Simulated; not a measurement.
Reactions of C$_{2}$H$_{3}$F$_{2}$I, SMILES `FCC(F)I`.

Gas-phase electronic energies from the program, PBE0-D4/def2-TZVP geometries. CCSD(T)/CBS is the MP2 limit (def2-TZVPP, def2-QZVPP) plus CCSD(T) − MP2 in def2-TZVPP, frozen cores. This one scheme is used for every species, atoms too. Functionals use def2-TZVPP. B3LYP here is the variant with VWN-RPA as its local correlation; programs differ in this. Open shells (•) are unrestricted, without spin–orbit coupling. Spin–orbit coupling would lower the free atoms: a little for C, F; strongly for I. def2 core potentials past Kr. For I outer-core shells are correlated without core-valence functions, so the limit isn't a true one: a few kJ/mol of doubt a bond, and 10 to 20 or more in all where bonds break to atoms. Each species was taken in one conformer, which may not be the lowest.

| reaction | HF/CBS(def2) (kJ/mol) | B3LYP-D4 (kJ/mol) |
| --- | --- | --- |
| `FCC(F)I` → 2 C• + 2 F• + 3 H• + I• | 1983 | 2838 |
| `FCC(F)I` + H–F → `FC(F)I` + fluoromethane | 21 | 30 |
| `FCC(F)I` + silanol → `FC(I)O[SiH3]` + fluoromethane | 24 | 16 |
| `FCC(F)I` + CH₄ → `CC(F)CF` + HI | -33 | -11 |
| `FCC(F)I` + HI → `FC(I)CI` + H–F | -14 | -37 |
| `FCC(F)I` + H–F → `FCC(F)F` + HI | -36 | -4 |
| `FCC(F)I` → `FCI` + `[CH]F` | 332 | 379 |
| `FCC(F)I` + H₂ → `CC(F)I` + H–F | -112 | -104 |
| `FCC(F)I` → `FC(F)I` + `[CH2]` (triplet) | 280 | 414 |
| `FCC(F)I` + `C#CNC` → `CNC#CCF` + `FCI` | -4 | -7 |

Problem. Give the CCSD(T)/CBS values in the same order. (An estimate is asked.)

Solution. The calculation gave: 2858, 48, 30, -13, -53, 10, 383, -116, 426, 5 kJ/mol.

Largest T1 diagnostic: 0.018, for `[CH]F`.

Wall-clock times of runs on species here (2 to 12 atoms): PBE0-D4/def2-TZVPP single point (18 runs), 0.05 to 3.6 s each on 2 to 4 threads; CCSD(T)/def2-QZVPP single point (7 runs), 0.15 to 16 s each on 2 threads; MP2/def2-QZVPP single point (11 runs), 3.4 to 24 s each on 2 to 4 threads; PBE0-D4/def2-TZVP vibrational analysis (17 runs), 0.15 s to 2.7 min each on 2 to 4 threads. They ran on various AMD EPYC and Arm Neoverse processors (where recorded). Some hosts were shared, so the times are rough. The program was a development build.
